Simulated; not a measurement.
Spin polarisation of the 6d5 shell in the hassium ion Hs2+. Start: [Rn] 5f14 6d(up 2.5, down 2.5) 7s(up 0.5, down 0.5); electrons of 6d are moved from spin down to spin up, other shells keep equal spins. Method: non-relativistic Kohn-Sham, PBE, spin-polarised, spherical densities, point nucleus; computed with a radial shooting solver on a logarithmic mesh with Libxc functionals.

moment (Bohr magnetons)  E - E(0) (eV)  e(6d up) (eV)  e(6d down) (eV)  7s down minus up (eV)  6p down minus up (eV)
0                                0.000        -25.527          -25.527                  0.000                  0.000
1                               -0.156        -25.826          -25.201                  0.312                  0.559
2                               -0.625        -26.098          -24.845                  0.625                  1.121
3                               -1.410        -26.345          -24.459                  0.943                  1.688
4                               -2.512        -26.566          -24.042                  1.263                  2.263
5                               -3.934        -26.760          -23.598                  1.583                  2.845

At moment 5 the spin-polarisation energy is -3.934 eV and the 6d exchange splitting 3.162 eV, that is 0.632 eV per Bohr magneton; E = -I m^2/4 would give I = 0.629 eV.

Timing: 6 timed runs behind this took 0.46 to 0.51 s of wall time each (median 0.49 s), on one thread (processor not recorded).
